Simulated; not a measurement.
`CC1=C([SiH3])[Se]1`. The species carries charge 0 and has multiplicity 1. Correlated methods include outer-core shells of Se, which these sets cover unevenly. Scalar relativity is left out up to krypton.

```xyz
11

C    -0.321   -0.420    2.045
C    -0.509   -0.486    0.597
C    -0.182   -0.118   -0.584
Si    0.718    0.759   -1.915
Se   -1.715   -1.460   -0.602
H    -1.246   -0.091    2.525
H     0.486    0.269    2.300
H    -0.086   -1.414    2.434
H    -0.249    1.578   -2.684
H     1.345   -0.246   -2.807
H     1.760    1.629   -1.309
```

Q: Give the diagnostics of a CCSD(T)/def2-TZVPP run (frozen core). (Best estimate.)

A: the program gave: T1 = 0.0113, largest single amplitude 0.019, largest double 0.042, (T) share of the correlation energy 4.5 %, 10 CCSD cycles. The RHF solution is stable towards an unrestricted one. T1 lies under the customary mark of 0.02 for closed shells.
